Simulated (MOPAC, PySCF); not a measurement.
C10H10Sn, neutral singlet in the gas phase. In the def2 sets core potentials replace the inner electrons of Sn. The geometry has D5h symmetry (within 0.05 Å) and had no frequency check at the DFT level, so a distortion to lower symmetry isn't ruled out.

Z-matrix (Å, degrees):
```
Sn
C 1 2.8077
H 2 1.0897 1 116.99
C 2 1.4238 3 125.99 1 91.13
H 4 1.0897 2 125.98 3 -0.03
C 4 1.4237 5 125.99 2 -177.84
H 6 1.0897 4 125.98 5 -0.02
C 6 1.4236 7 125.98 4 -177.87
H 8 1.0897 6 125.99 7 0.01
C 8 1.4237 9 125.98 6 -177.86
H 10 1.0897 8 125.99 9 0.04
C 1 2.8077 2 128.56 3 -0.14
H 12 1.0897 1 116.99 2 0.21
C 12 1.4238 13 125.99 1 -91.13
H 14 1.0897 12 125.98 13 0.03
C 14 1.4237 15 125.99 12 177.84
H 16 1.0897 14 125.98 15 0.02
C 16 1.4236 17 125.99 14 177.87
H 18 1.0897 16 125.99 17 -0.02
C 18 1.4237 19 125.98 16 177.86
H 20 1.0897 18 125.99 19 -0.04
```
Charge 0, spin multiplicity 1.

All levels are single points at this geometry (B3LYP-D3(BJ)/def2-SVP); Pople sets use spherical d functions. Orbital energies aren't observables, and empty levels follow the basis.

```csv
level,HOMO (eV),LUMO (eV),gap (eV),dipole (D),"vertical IE, Delta-SCF (eV)"
B3LYP-D3(BJ)/def2-TZVP in PySCF,-5.99,-1.40,4.58,0.01,7.59
PBE-D3(BJ)/def2-TZVP in PySCF,-5.34,-1.87,3.47,0.01,–
ωB97X-D3(BJ)/def2-TZVP in PySCF,-8.26,0.44,8.70,0.01,7.95
B3LYP/6-31G* (LANL2DZ on Sn) in PySCF,-5.72,-1.17,4.55,0.00,7.39
HF/6-31G* (LANL2DZ on Sn) in PySCF,-7.68,1.65,9.33,0.01,–
PM7 in MOPAC,-7.63,-1.37,6.26,0.10,–
```
